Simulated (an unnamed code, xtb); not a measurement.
## FH2InN2: which of two structures lies lower

Structure I: a singlet given by its coordinates. Structure II: a singlet given by its coordinates. Both are gas-phase species (loosely bound parts included), relaxed with B3LYP-D3(BJ)/def2-SVP.

I (Å):

| atom | x (Å) | y (Å) | z (Å) |
| --- | --- | --- | --- |
| F | -0.6620 | -0.0007 | 1.7587 |
| In | -0.2368 | -1.6526 | 0.5852 |
| N | 0.1189 | 1.6474 | -0.1896 |
| N | 0.3491 | 0.6188 | -0.8307 |
| H | -0.2466 | 1.3069 | 0.7416 |
| H | 0.7170 | 0.8561 | -1.7729 |

Close contacts (Å): F1–In2 2.07, In2–N4 2.74, N3–N4 1.23, N3–H5 1.06, N4–H6 1.04.

II (Å):

```tsv
atom	x (Å)	y (Å)	z (Å)
F	0.8347	0.7064	-0.8573
In	0.2675	1.4344	1.0478
N	0.4541	-1.5581	0.1427
N	0.1177	-1.2096	1.2642
H	0.7049	-0.8084	-0.5913
H	0.5028	-2.5712	-0.1171
```

Close contacts (Å): F1–In2 2.12, In2–N4 2.66, N3–N4 1.22, N3–H5 1.08, N3–H6 1.05.

Runs give these differences E(II) − E(I): GFN2-xTB +13.8 kcal/mol; HF/STO-3G +16.7 kcal/mol (at GFN2-xTB geometries); r2SCAN-D4/def2-SVP +13.6 kcal/mol (at GFN2-xTB geometries).

Question: Estimate E(II) − E(I) at the level CCSD(T)/def2-TZVP.

Answer: Calculated at CCSD(T)/def2-TZVP: E(II) − E(I) = +15.2 kcal/mol, so structure I lies lower.

Level by level:

```tsv
level	geometry	E(II) − E(I) (kcal/mol)	departure from the last row (kcal/mol)	job, with rough time for the two
GFN2-xTB	GFN2-xTB	+13.8	−1.4	optimisation
HF/STO-3G	GFN2-xTB	+16.7	+1.5	single point, 0.86 s
r2SCAN-D4/def2-SVP	GFN2-xTB	+13.6	−1.6	single point, 2.7 s
B3LYP-D3(BJ)/def2-SVP	B3LYP-D3(BJ)/def2-SVP	+12.8	−2.5	optimisation, 34 s
HF/def2-TZVP	B3LYP-D3(BJ)/def2-SVP	+13.8	−1.4	part of the CCSD(T) run
MP2/def2-TZVP	B3LYP-D3(BJ)/def2-SVP	+16.7	+1.5	part of the CCSD(T) run
CCSD(T)/def2-TZVP	B3LYP-D3(BJ)/def2-SVP	+15.2		single point, 74 s
```

The levels shown agree on the order. The largest departure from CCSD(T)/def2-TZVP is that of B3LYP-D3(BJ)/def2-SVP, 2.5 kcal/mol.

With harmonic frequencies from B3LYP-D3(BJ)/def2-SVP (ideal gas, rigid rotor, one conformer each, 298.15 K, 1 atm): the zero-point term adds −0.8 kcal/mol; ΔH is +14.4 and ΔG +14.7 kcal/mol.

The correlated steps freeze 7 core orbitals; the filled d shell of In is correlated, in a basis made for valence electrons. Atoms past krypton carry core potentials in the def2 sets, other sets are all-electron and non-relativistic, and no spin–orbit term is included. Run with the unnamed code, xtb 6.7.1; the last row on 1 thread of Intel(R) Xeon(R) 6975P-C (Granite Rapids) on a shared host.

Wall-clock times with 6 atoms in the input: unnamed code (10 runs), 0.4 to 60 s each. They ran on one thread of Intel Xeon 6975P-C (Granite Rapids). Each time covers all that its run computed. The machines were shared with other jobs. The unnamed code was a development build.
